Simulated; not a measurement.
Values are calculated unless marked as measured or tabulated.
All-electron atom: Ac46+ in [Kr] 4d7. Code: a radial shooting solver on a logarithmic mesh with Libxc functionals. Model: scalar-relativistic Kohn-Sham, LDA (Slater exchange, VWN5 correlation), spin-polarised, spherical densities, finite nucleus; open shells are filled with parallel spins first (spin-orbit coupling, left out, can overturn this in heavy ions); Fermi nuclear charge, rms radius 5.6697 fm.

Unscreened Slater integrals over Kohn-Sham orbitals (eV). They are taken over the spin-up orbitals.

F0(4d,4d): 74.296
F2(4d,4d): 37.792
F4(4d,4d): 25.757
F0(4d,4p): 74.065
F2(4d,4p): 37.847
G1(4d,4p): 46.974
G3(4d,4p): 30.130
F0(4d,4s): 75.747
G2(4d,4s): 37.720
F0(4p,4p): 74.058
F2(4p,4p): 38.473
F0(4p,4s): 75.687
G1(4p,4s): 50.787
F0(4s,4s): 77.507

Derived for the open shells (J is the average intra-shell exchange parameter used in DFT+U). 4d: Racah B = F2/49 - 5 F4/441 = 0.4792 eV, C = 35 F4/441 = 2.044 eV, C/B = 4.27, F4/F2 = 0.682, J = (F2 + F4)/14 = 4.539 eV.

Cost: the run behind this took 0.16 s (wall time) on one thread (processor not recorded).
